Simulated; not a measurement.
Molecular dynamics of C$_{3}$H$_{10}$Si

input.yaml

```yaml
crystal:
  periodic: [false, false, false]
  atoms:
    - { symbol: Si, position_ang: [-0.5575, -0.1534, -0.5326] }
    - { symbol: C, position_ang: [0.8565, 0.365, 1.0198] }
    - { symbol: C, position_ang: [-0.0954, -0.1724, 2.0601] }
    - { symbol: H, position_ang: [-1.1734, -0.4189, 1.2292] }
    - { symbol: H, position_ang: [-1.6461, 0.8145, -0.3696] }
    - { symbol: H, position_ang: [-0.7972, -1.5953, -0.4248] }
    - { symbol: C, position_ang: [0.1105, 0.0896, -2.3035] }
    - { symbol: H, position_ang: [1.0188, 1.4344, 1.0931] }
    - { symbol: H, position_ang: [1.8029, -0.1549, 0.9686] }
    - { symbol: H, position_ang: [-0.4234, 0.5214, 2.8229] }
    - { symbol: H, position_ang: [0.176, -1.134, 2.4748] }
    - { symbol: H, position_ang: [-0.6424, -0.1978, -3.0363] }
    - { symbol: H, position_ang: [0.9903, -0.5206, -2.4926] }
    - { symbol: H, position_ang: [0.3802, 1.1224, -2.5092] }
magnetization:
  spin_polarized: true
basis:
  gaussian: { orbitals: STO-3G }
hamiltonian:
  xc: b3lyp
md:
  timestep: 0.5
  n_steps: 150
  ensemble: nve
  temperature: 300.0
  initial_velocities: maxwell_boltzmann
  seed: 221729
```

Launched with:

```bash
$ dft run input.yaml --threads 1 --pin off --max-ram 2048MiB --backend cpu --events-out ev --progress --plain --runs-dir out
```

It starts from a rough guess of a transition structure, not a stationary point.

Output, in part (one step line in 3, the closing report, with atoms numbered from 0):

```
md step     0: t =     0.00 fs  T =   300.0 K  F+E_penalty+E_count = -11020.34197726 eV  E_kin = 0.465336 eV  conserved = -11019.87664126 eV  (25 SCF iters)
md step     3: t =     1.50 fs  T =   466.4 K  F+E_penalty+E_count = -11020.59949215 eV  E_kin = 0.723453 eV  conserved = -11019.87603866 eV  (26 SCF iters)
md step     6: t =     3.00 fs  T =  1028.1 K  F+E_penalty+E_count = -11021.48204844 eV  E_kin = 1.594640 eV  conserved = -11019.88740825 eV  (25 SCF iters)
md step     9: t =     4.50 fs  T =  1112.3 K  F+E_penalty+E_count = -11021.61790219 eV  E_kin = 1.725317 eV  conserved = -11019.89258488 eV  (25 SCF iters)
md step    12: t =     6.00 fs  T =  1028.0 K  F+E_penalty+E_count = -11021.47076469 eV  E_kin = 1.594557 eV  conserved = -11019.87620755 eV  (25 SCF iters)
md step    15: t =     7.50 fs  T =  1488.8 K  F+E_penalty+E_count = -11022.20093486 eV  E_kin = 2.309327 eV  conserved = -11019.89160775 eV  (25 SCF iters)
md step    18: t =     9.00 fs  T =  1334.7 K  F+E_penalty+E_count = -11021.95140349 eV  E_kin = 2.070272 eV  conserved = -11019.88113184 eV  (25 SCF iters)
md step    21: t =    10.50 fs  T =  1158.2 K  F+E_penalty+E_count = -11021.67500273 eV  E_kin = 1.796442 eV  conserved = -11019.87856045 eV  (26 SCF iters)
md step    24: t =    12.00 fs  T =  1256.4 K  F+E_penalty+E_count = -11021.82652146 eV  E_kin = 1.948894 eV  conserved = -11019.87762771 eV  (25 SCF iters)
md step    27: t =    13.50 fs  T =  1625.1 K  F+E_penalty+E_count = -11022.41056823 eV  E_kin = 2.520657 eV  conserved = -11019.88991167 eV  (26 SCF iters)
md step    30: t =    15.00 fs  T =  1366.8 K  F+E_penalty+E_count = -11022.01232609 eV  E_kin = 2.120083 eV  conserved = -11019.89224339 eV  (25 SCF iters)
md step    33: t =    16.50 fs  T =  1109.4 K  F+E_penalty+E_count = -11021.59979919 eV  E_kin = 1.720845 eV  conserved = -11019.87895396 eV  (25 SCF iters)
md step    36: t =    18.00 fs  T =  1419.1 K  F+E_penalty+E_count = -11022.09413506 eV  E_kin = 2.201259 eV  conserved = -11019.89287586 eV  (24 SCF iters)
md step    39: t =    19.50 fs  T =  1088.2 K  F+E_penalty+E_count = -11021.56834401 eV  E_kin = 1.687872 eV  conserved = -11019.88047165 eV  (23 SCF iters)
md step    42: t =    21.00 fs  T =   883.9 K  F+E_penalty+E_count = -11021.24937559 eV  E_kin = 1.371062 eV  conserved = -11019.87831331 eV  (25 SCF iters)
md step    45: t =    22.50 fs  T =  1022.9 K  F+E_penalty+E_count = -11021.46515568 eV  E_kin = 1.586646 eV  conserved = -11019.87850929 eV  (25 SCF iters)
md step    48: t =    24.00 fs  T =  1409.5 K  F+E_penalty+E_count = -11022.07569998 eV  E_kin = 2.186230 eV  conserved = -11019.88947030 eV  (24 SCF iters)
md step    51: t =    25.50 fs  T =  1291.2 K  F+E_penalty+E_count = -11021.88858269 eV  E_kin = 2.002794 eV  conserved = -11019.88578844 eV  (24 SCF iters)
md step    54: t =    27.00 fs  T =  1276.2 K  F+E_penalty+E_count = -11021.86382766 eV  E_kin = 1.979539 eV  conserved = -11019.88428866 eV  (24 SCF iters)
md step    57: t =    28.50 fs  T =  1485.2 K  F+E_penalty+E_count = -11022.19213791 eV  E_kin = 2.303772 eV  conserved = -11019.88836637 eV  (24 SCF iters)
md step    60: t =    30.00 fs  T =  1293.6 K  F+E_penalty+E_count = -11021.88910549 eV  E_kin = 2.006596 eV  conserved = -11019.88250994 eV  (25 SCF iters)
md step    63: t =    31.50 fs  T =  1142.3 K  F+E_penalty+E_count = -11021.65063803 eV  E_kin = 1.771801 eV  conserved = -11019.87883743 eV  (25 SCF iters)
md step    66: t =    33.00 fs  T =  1273.1 K  F+E_penalty+E_count = -11021.85510399 eV  E_kin = 1.974705 eV  conserved = -11019.88039938 eV  (25 SCF iters)
md step    69: t =    34.50 fs  T =  1509.7 K  F+E_penalty+E_count = -11022.23298711 eV  E_kin = 2.341801 eV  conserved = -11019.89118569 eV  (25 SCF iters)
md step    72: t =    36.00 fs  T =  1261.7 K  F+E_penalty+E_count = -11021.83538537 eV  E_kin = 1.957092 eV  conserved = -11019.87829320 eV  (26 SCF iters)
md step    75: t =    37.50 fs  T =  1340.0 K  F+E_penalty+E_count = -11021.97093320 eV  E_kin = 2.078484 eV  conserved = -11019.89244892 eV  (26 SCF iters)
md step    78: t =    39.00 fs  T =  1214.7 K  F+E_penalty+E_count = -11021.76689963 eV  E_kin = 1.884181 eV  conserved = -11019.88271882 eV  (26 SCF iters)
md step    81: t =    40.50 fs  T =   990.0 K  F+E_penalty+E_count = -11021.41784398 eV  E_kin = 1.535537 eV  conserved = -11019.88230705 eV  (26 SCF iters)
md step    84: t =    42.00 fs  T =   860.5 K  F+E_penalty+E_count = -11021.21485693 eV  E_kin = 1.334718 eV  conserved = -11019.88013862 eV  (28 SCF iters)
md step    87: t =    43.50 fs  T =   898.3 K  F+E_penalty+E_count = -11021.27389641 eV  E_kin = 1.393323 eV  conserved = -11019.88057295 eV  (27 SCF iters)
md step    90: t =    45.00 fs  T =  1026.8 K  F+E_penalty+E_count = -11021.47854030 eV  E_kin = 1.592749 eV  conserved = -11019.88579177 eV  (26 SCF iters)
md step    93: t =    46.50 fs  T =  1018.6 K  F+E_penalty+E_count = -11021.46086976 eV  E_kin = 1.579921 eV  conserved = -11019.88094907 eV  (26 SCF iters)
md step    96: t =    48.00 fs  T =  1031.5 K  F+E_penalty+E_count = -11021.48773769 eV  E_kin = 1.599976 eV  conserved = -11019.88776211 eV  (26 SCF iters)
md step    99: t =    49.50 fs  T =   888.3 K  F+E_penalty+E_count = -11021.25786727 eV  E_kin = 1.377784 eV  conserved = -11019.88008312 eV  (26 SCF iters)
md step   102: t =    51.00 fs  T =   898.7 K  F+E_penalty+E_count = -11021.27771929 eV  E_kin = 1.393971 eV  conserved = -11019.88374791 eV  (27 SCF iters)
md step   105: t =    52.50 fs  T =   870.8 K  F+E_penalty+E_count = -11021.23116370 eV  E_kin = 1.350778 eV  conserved = -11019.88038602 eV  (25 SCF iters)
md step   108: t =    54.00 fs  T =   959.0 K  F+E_penalty+E_count = -11021.36866087 eV  E_kin = 1.487480 eV  conserved = -11019.88118048 eV  (25 SCF iters)
md step   111: t =    55.50 fs  T =  1121.0 K  F+E_penalty+E_count = -11021.62165427 eV  E_kin = 1.738832 eV  conserved = -11019.88282226 eV  (25 SCF iters)
md step   114: t =    57.00 fs  T =  1317.1 K  F+E_penalty+E_count = -11021.92872681 eV  E_kin = 2.042920 eV  conserved = -11019.88580668 eV  (24 SCF iters)
md step   117: t =    58.50 fs  T =  1268.8 K  F+E_penalty+E_count = -11021.85411194 eV  E_kin = 1.968035 eV  conserved = -11019.88607666 eV  (26 SCF iters)
md step   120: t =    60.00 fs  T =  1088.5 K  F+E_penalty+E_count = -11021.56799562 eV  E_kin = 1.688440 eV  conserved = -11019.87955545 eV  (26 SCF iters)
md step   123: t =    61.50 fs  T =  1171.6 K  F+E_penalty+E_count = -11021.70234713 eV  E_kin = 1.817337 eV  conserved = -11019.88501038 eV  (26 SCF iters)
md step   126: t =    63.00 fs  T =  1125.1 K  F+E_penalty+E_count = -11021.62576923 eV  E_kin = 1.745183 eV  conserved = -11019.88058619 eV  (26 SCF iters)
md step   129: t =    64.50 fs  T =  1180.5 K  F+E_penalty+E_count = -11021.71098759 eV  E_kin = 1.831040 eV  conserved = -11019.87994790 eV  (25 SCF iters)
md step   132: t =    66.00 fs  T =  1423.2 K  F+E_penalty+E_count = -11022.08986380 eV  E_kin = 2.207504 eV  conserved = -11019.88235982 eV  (25 SCF iters)
md step   135: t =    67.50 fs  T =  1550.9 K  F+E_penalty+E_count = -11022.29803997 eV  E_kin = 2.405609 eV  conserved = -11019.89243077 eV  (25 SCF iters)
md step   138: t =    69.00 fs  T =  1089.6 K  F+E_penalty+E_count = -11021.56743530 eV  E_kin = 1.690149 eV  conserved = -11019.87728584 eV  (24 SCF iters)
md step   141: t =    70.50 fs  T =   904.0 K  F+E_penalty+E_count = -11021.28602258 eV  E_kin = 1.402282 eV  conserved = -11019.88374035 eV  (25 SCF iters)
md step   144: t =    72.00 fs  T =   796.7 K  F+E_penalty+E_count = -11021.11871977 eV  E_kin = 1.235764 eV  conserved = -11019.88295556 eV  (24 SCF iters)
md step   147: t =    73.50 fs  T =   644.7 K  F+E_penalty+E_count = -11020.87892228 eV  E_kin = 0.999979 eV  conserved = -11019.87894292 eV  (24 SCF iters)
md step   150: t =    75.00 fs  T =   762.6 K  F+E_penalty+E_count = -11021.06050118 eV  E_kin = 1.182898 eV  conserved = -11019.87760313 eV  (23 SCF iters)
Total energy: -11021.06070524 eV, -405.0165105742 hartree
Atom 0 at    -0.687367    -0.083556    -0.605327 Å, force    -3.724538    -2.855520    -4.508893 eV/Å
Atom 1 at     0.283098     0.368110     0.750844 Å, force     3.262742     0.064758     2.177395 eV/Å
Atom 2 at     0.226832    -0.250739     2.172501 Å, force     3.495735    -5.970501     1.584829 eV/Å
Atom 3 at     0.010052     0.403798     2.958710 Å, force    -0.401637     2.221474     1.587998 eV/Å
Atom 4 at    -1.879595     0.645508    -1.017704 Å, force     0.478372     0.711210     0.618350 eV/Å
Atom 5 at    -1.271826    -1.397180    -0.829928 Å, force     0.482329    -0.260032     1.020092 eV/Å
Atom 6 at     0.514416     0.032441    -2.000939 Å, force     1.552250     0.786282    -1.103844 eV/Å
Atom 7 at     0.163352     1.451192     0.699436 Å, force     0.444733     0.593655     1.129795 eV/Å
Atom 8 at     1.313086     0.166236     0.284400 Å, force    -1.285978     0.505310     1.468910 eV/Å
Atom 9 at     1.332471    -0.765037     2.478123 Å, force    -3.174971     2.289272    -1.175799 eV/Å
Atom 10 at    -0.390926    -1.210858     2.497701 Å, force     0.371408     2.196728    -2.088411 eV/Å
Atom 11 at     0.138318    -0.638419    -2.762419 Å, force     0.089142    -0.259698    -0.780613 eV/Å
Atom 12 at     1.630617    -0.211875    -1.853645 Å, force    -2.035683     0.388321     0.188005 eV/Å
Atom 13 at     0.438447     1.059332    -2.412004 Å, force     0.446096    -0.411258    -0.117813 eV/Å
Dipole moment:     0.039683     0.080720     0.137297 e Å
```

All steps were run. The conserved energy stayed within 1.7 meV per atom of its start (net change -0.069 meV per atom), so the integration is sound. The kinetic energy rose, since the run started high on the potential surface and went downhill. A run of 0.075 ps of so small a system gives no equilibrium averages. The orbitals were unrestricted but ended closed-shell. Limits of this set-up: minimal basis.

The planned step would form Si1–H4 and break Si1–C2, C3–H4. These pairs go: Si1–H4 1.89 → 3.66 Å, Si1–C2 2.16 → 1.73 Å, C3–H4 1.38 → 1.05 Å. In the last frame they stand as before the step (other bonds may differ from the relaxed reactants and products). It ends as one piece, C3H10Si. Pairs count as bonded within 1.25 times the sum of covalent radii (0.12 Å more for H–H).

Last frame:

```xyz
14
Properties=species:S:1:pos:R:3
Si -0.687 -0.084 -0.605
C 0.283 0.368 0.751
C 0.227 -0.251 2.172
H 0.010 0.404 2.959
H -1.880 0.645 -1.018
H -1.272 -1.397 -0.830
C 0.514 0.032 -2.001
H 0.163 1.451 0.699
H 1.313 0.166 0.284
H 1.333 -0.765 2.478
H -0.391 -1.211 2.498
H 0.138 -0.638 -2.762
H 1.631 -0.212 -1.854
H 0.438 1.059 -2.412
```

Run time: 9 min on 1 thread of Arm Neoverse V1 (shared host), peak memory 0.13 GiB.
